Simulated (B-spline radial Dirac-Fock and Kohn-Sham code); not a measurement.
Form factor and incoherent scattering function of Zr³⁵⁺

System: the Zr³⁵⁺ ion in the configuration [He] 2s2 2p1.

The computed values come from a radial B-spline solver: configuration-average Dirac-Fock orbitals. f₀ is the Fourier transform of the spherical electron density, S the Waller-Hartree incoherent function, and s = sin θ/λ.

| s (Å⁻¹) | f₀ | S |
| --- | --- | --- |
| 0 | 5.000 | 0.000 |
| 0.05 | 4.999 | 0.002 |
| 0.07 | 4.997 | 0.005 |
| 0.08 | 4.996 | 0.006 |
| 0.1 | 4.994 | 0.010 |
| 0.13 | 4.990 | 0.016 |
| 0.16 | 4.985 | 0.025 |
| 0.2 | 4.977 | 0.039 |
| 0.24 | 4.967 | 0.055 |
| 0.3 | 4.948 | 0.086 |
| 0.37 | 4.922 | 0.130 |
| 0.46 | 4.880 | 0.199 |
| 0.58 | 4.811 | 0.310 |
| 0.72 | 4.713 | 0.464 |
| 0.89 | 4.572 | 0.679 |
| 1.1 | 4.370 | 0.975 |
| 1.37 | 4.077 | 1.374 |
| 1.7 | 3.694 | 1.847 |
| 2.11 | 3.218 | 2.355 |
| 2.62 | 2.687 | 2.831 |
| 3.25 | 2.176 | 3.215 |
| 4.04 | 1.758 | 3.517 |
| 5.02 | 1.472 | 3.786 |

f₀ starts at the number of electrons, 5, and has fallen to half at s ≈ 2.85 Å⁻¹. The sum of ⟨r²⟩ over the electrons is 0.07875 bohr².
